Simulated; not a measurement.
Someone proposes this structure and relaxes it. [InOCl2]−, start shape: T-shaped, trans Cl/Cl.

```xyz
4

In    -0.4957     0.0000     0.0000
Cl    -0.4957     0.0000     2.5846
Cl    -0.4957     0.0000    -2.5846
O      1.4872     0.0000     0.0000
```
Charge -1, spin multiplicity 1.

Calculation: PBE0-D3(BJ)/def2-TZVPD with def2 ECPs, restricted as run.

After 9 energy evaluations the energy has fallen by 52.7 kcal/mol and the intended bonds are there, in a shape that is planar with angles of 99°, 130° and 130°. The end point (C2v): minimum.

Final distances In1–Cl2 2.411 Å, In1–Cl3 2.411 Å, In1–O4 1.877 Å; angles at In1 99, 130, 130°.

Bonds are judged by distance (1.2 times the sum of covalent radii, 1.32 for bridging hydrogen, 1.5 where pieces are held stiffly; atoms across a flat four-ring of two O, N, S or halogen bridges, and doubly bridged s-block atoms, are not joined).
